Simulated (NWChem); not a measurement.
|  | SMILES | formula | geometry optimised at |
|---|---|---|---|
| A | [Li][OH] | LiOH | PBE0/def2-SVP |
| B | CS[Te]O | CH4OSTe | PBE0/def2-SVP |
| C | S(C)[Se]O | CH4OSSe | PBE0/def2-SVP |
| D | C[S][Be][OH] | CH4BeOS | PBE0/def2-SVP |

Q: Rank by static isotropic polarisability, lowest first, as NWChem gives it at PBE/def2-SVPD; def2 core potentials past Kr. Flexible species stand in one conformer each, which need not be the lowest.

A: A (19.2 bohr³), D (55.9 bohr³), C (72.7 bohr³), B (86.3 bohr³)
